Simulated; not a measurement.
Consider the redistribution: `C[N](C)[Zn][O][SiH3]` + `BN` → `[SiH3][O][ZnH]` + `CN(C)BN`.

Calculated with an electronic-structure code (gas phase, PBE0-D4/def2-TZVP geometries, no zero-point term in ΔE). CBS: MP2 limit from def2 TZ/QZ plus the TZ coupled-cluster correction, frozen cores. This one scheme is used for every species. DFT in def2-TZVPP. B3LYP here is the variant with VWN-RPA as its local correlation; programs differ in this. Scalar relativity is left out up to krypton. One conformer a species, not always the lowest.

`C[N](C)[Zn][O][SiH3]`:

Cartesian coordinates in Å:
```
C 0.601 -1.823 1.419
N -0.254 -1.171 0.464
C -0.978 -2.105 -0.356
Zn -0.205 0.594 0.138
O -0.242 2.340 -0.094
Si 0.379 3.530 -1.002
H 1.130 -1.099 2.045
H 0.022 -2.473 2.094
H 1.362 -2.458 0.937
H -0.309 -2.757 -0.941
H -1.613 -2.765 0.257
H -1.635 -1.593 -1.064
H 1.730 3.180 -1.535
H 0.511 4.770 -0.189
H -0.499 3.830 -2.170
```

`BN`:

```xyz
6

B     0.636   -0.245   -0.036
N    -0.654    0.252    0.037
H     1.482    0.411   -0.571
H     0.872   -1.319    0.439
H    -1.413   -0.245    0.471
H    -0.922    1.146   -0.340
```

`[SiH3][O][ZnH]`:

```xyz
7

Si    0.098   -1.146    0.001
O    -0.060    0.395   -0.465
Zn   -0.188    2.118   -0.117
H     1.251   -1.323    0.933
H     0.325   -2.015   -1.186
H    -1.125   -1.631    0.705
H    -0.301    3.603    0.129
```

`CN(C)BN`:

Cartesian coordinates in Å:
```
C -0.499 -1.286 0.291
N -0.053 -0.055 -0.301
C -0.203 -0.027 -1.732
B 0.477 1.038 0.416
N 0.641 1.069 1.817
H -0.360 -1.280 1.372
H -1.565 -1.463 0.093
H 0.056 -2.145 -0.110
H 0.151 0.926 -2.124
H 0.371 -0.832 -2.211
H -1.253 -0.153 -2.029
H 0.812 2.008 -0.207
H 0.399 0.328 2.450
H 1.026 1.874 2.275
```

```csv
species,B3LYP-D4 energy (Eh)
`C[N](C)[Zn][O][SiH3]`,-2280.73371
`BN`,-82.08656
`[SiH3][O][ZnH]`,-2146.69405
`CN(C)BN`,-216.16845
```

Q: Work out ΔE.

A: ΔE = (-2146.69405) + (-216.16845) − (-2280.73371) − (-82.08656) = -0.04223 Eh = -26.5 kcal/mol. CCSD(T)/CBS gives -24.7 kcal/mol.

Largest T1 diagnostic among the species: 0.016.

Leaving LDA and LC-ωPBE aside and taking each functional with its dispersion term where it has one, the values, not all of them listed here, spread over 3.6 kcal/mol, from B97M-V to B2PLYP. LDA lies −3.8 kcal/mol from PBE without D4. From BLYP to BHLYP (50 % exact exchange), in def2-TZVPP and without D4, ΔE moves by −2.3 kcal/mol.

Wall times of runs on species here (6 to 15 atoms): PBE0-D4/def2-TZVPP single point (4 runs), 0.65 to 3.1 s each on 2 to 4 threads, plus one NVIDIA H100 GPU for one of the runs; B3LYP-D4/def2-TZVPP single point (4 runs), 0.8 to 4.6 s each on 2 to 4 threads, plus one NVIDIA H100 GPU for one of the runs; PBE0-D4/def2-TZVP relaxation (4 runs), 3.3 s to 1.7 min each on 2 to 4 threads, plus one NVIDIA H100 GPU for one of the runs; CCSD(T)/def2-TZVPP single point (2 runs), 2.1 s to 3.6 min each on 2 to 4 threads. The processor was AMD EPYC 7R13 (where recorded). Some hosts and some GPUs were shared with other jobs. The program was a development build.
